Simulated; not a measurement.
`F[SiH](Cl)[SiH2][SiH3]` + `CC1N[SiH2]1` → `CC1[SiH2]N1[SiH3]` + `F[SiH]([SiH3])Cl`  (cleavage of the Si–Si bond)

Calculated with an electronic-structure code (gas phase, PBE0-D4/def2-TZVP geometries, no zero-point term in ΔE). CBS: MP2 limit from def2 TZ/QZ plus the TZ coupled-cluster correction, frozen cores. DFT in def2-TZVPP. Each species was taken in one conformer, which may not be the lowest.

CCSD(T)/CBS gives -59.4 kJ/mol.

Another level gave -71.9 kJ/mol. Which?
A. SCS-MP2/def2-TZVPP
B. r2SCAN-D4/def2-TZVPP
C. HF/def2-TZVPP
D. PBE0-D4/def2-TZVPP

A. SCS-MP2/def2-TZVPP -71.9, HF/def2-TZVPP -80.3, r2SCAN-D4 -51.0, PBE0-D4 -45.1 kJ/mol.

Largest T1 diagnostic among the species: 0.012.

From PBE to PBE0 (25 % exact exchange), in def2-TZVPP and without D4, ΔE moves by −7.7 kJ/mol. The D4 term adds −3.4 kJ/mol with B3LYP and −1.9 kJ/mol with PBE0; it sums over pairs of atoms, weighted by their polarisabilities, and B3LYP, whose exchange is more repulsive, gets the larger term. In def2-TZVPP, CCSD(T) changes the Hartree–Fock value by +20.5 kJ/mol (the triples alone add +2.8 kJ/mol) and MP2 changes it by +11.4 kJ/mol.

B3LYP here is the variant with VWN-RPA as its local correlation; programs differ in this.

CCSD(T)/CBS has its own doubt, a few kJ/mol and more with outer-core shells, so smaller differences from it don't rank the levels.

Wall times of runs on species here (8 to 14 atoms): PBE0-D4/def2-TZVPP single point (4 runs), 3.6 to 4.7 s each; CCSD(T)/def2-TZVPP single point (4 runs), 1.7 to 11 min each. They ran on 2 to 4 threads of Arm Neoverse V1 or Arm Neoverse V2 (where recorded). Some hosts were shared, and the program was a development build.
